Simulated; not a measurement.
The cluster TaC8⁺. Charge 1, multiplicity 1. Geometry PBE-D4/def2-SVP.

Cartesian coordinates in Å:
```
Ta 4.7311 -2.8534 -1.3155
C 3.2020 -1.9253 -0.8900
C 1.0342 -0.6125 -0.2870
C -4.3945 2.6218 1.2201
C -2.2066 1.3292 0.6136
C 2.0972 -1.2556 -0.5826
C -1.1216 0.6829 0.3124
C -3.2883 1.9710 0.9137
C -0.0534 0.0418 0.0154
```

In the def2 sets Ta takes a core potential; there is no spin–orbit coupling. LC-ωPBE has ω = 0.4 bohr⁻¹. The restricted singlet is unstable towards broken spin symmetry in Hartree–Fock (as tested in another run); at PBE-D4/def2-SVP, r2SCAN-D4/def2-TZVP, r2SCANh-D4/def2-TZVP, BHLYP-D4/def2-TZVP and others this wasn't settled. Another isomer (singlet) lies 0.98 eV lower at PBE0-D4/def2-TZVP; other spin states weren't run for this one.

(1) Estimate the orbital energies around the gap (eV) with PBE-D4/def2-SVP, r2SCAN-D4/def2-TZVP, r2SCANh-D4/def2-TZVP, BHLYP-D4/def2-TZVP, LC-ωPBE/def2-TZVP.

## Answers

(1) 
```tsv
orbital	PBE-D4/def2-SVP	r2SCAN-D4/def2-TZVP	r2SCANh-D4/def2-TZVP	BHLYP-D4/def2-TZVP	LC-ωPBE/def2-TZVP
HOMO−9	-14.33	-14.63	-15.16	-16.92	-18.89
HOMO−8	-14.33	-14.63	-15.16	-16.92	-18.89
HOMO−7	-13.37	-13.61	-14.08	-15.61	-17.45
HOMO−6	-13.37	-13.61	-14.08	-15.61	-17.45
HOMO−5	-12.07	-12.23	-12.60	-13.98	-15.40
HOMO−4	-12.07	-12.23	-12.60	-13.79	-15.40
HOMO−3	-10.59	-10.95	-11.59	-13.79	-15.40
HOMO−2	-10.59	-10.66	-10.89	-11.63	-13.17
HOMO−1	-10.40	-10.66	-10.89	-11.63	-12.92
HOMO	-9.87	-10.05	-10.39	-11.52	-12.92
LUMO	-9.44	-9.40	-8.92	-7.71	-6.88
LUMO+1	-9.44	-9.40	-8.92	-7.71	-6.88
LUMO+2	-9.03	-8.98	-8.78	-6.82	-5.38
LUMO+3	-9.03	-8.98	-8.78	-6.82	-5.38
LUMO+4	-7.16	-7.10	-6.80	-5.49	-4.37
LUMO+5	-7.16	-7.10	-6.80	-5.49	-4.37
```

Wall-clock times with 9 atoms in the input: PBE-D4/def2-SVP single point, 1.4 s; r2SCAN-D4/def2-TZVP single point, 7 s; r2SCANh-D4/def2-TZVP single point, 8.5 s; LC-wPBE/def2-TZVP single point, 13 s; BHLYP-D4/def2-TZVP single point, 17 s. They ran on 4 threads of Arm Neoverse V1. Launch command: `dft run in.yaml --threads 4 --pin off --events-out ev --progress --plain --max-ram 4787MiB`. The times give a sense of scale, and aren't a controlled comparison. The hosts were shared, so the times are rough. The program was a development build.
